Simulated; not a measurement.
The cluster Ge₅C, relaxed as a singlet with RKS PBE-D4/def2-SVP, starting from the GFN2-xTB geometry. Force threshold 0.02 eV/Å.

Another isomer (singlet) lies 0.48 eV lower at PBE0-D4/def2-TZVP; other spin states weren't run for this one.

Start:

```xyz
6

Ge   -1.7571    1.2852    0.2114
Ge    0.2470    0.8788   -1.1921
Ge   -1.0343   -1.0822    0.1040
Ge    0.3494    0.8486    1.6235
Ge    1.2617   -1.5508   -1.0906
C     0.9334   -0.3797    0.3438
```

```tsv
step	energy (eV)	largest force component (eV/Å)	SCF passes
1	-283549.4563	1.084	25
2	-283549.5895	0.368	24
3	-283549.5979	0.114	23
4	-283549.5994	0.035	24
5	-283549.5996	0.018	23
```

Force components are those of the run's own axes.

End:

Cartesian coordinates in Å:
```
Ge -1.833 1.314 0.176
Ge 0.271 0.925 -1.209
Ge -1.062 -1.115 0.143
Ge 0.375 0.846 1.646
Ge 1.265 -1.569 -1.121
C 0.984 -0.401 0.365
```

By distances, no bond broke or formed. The bond that changes most is Ge1–Ge4, from 2.57 to 2.69 Å (atoms count from 1).

No frequencies were taken in this run, so the end may be a saddle point.

Hardware: 4 threads of Intel Xeon 6975P-C on a shared host. Wall time 5.5 s.
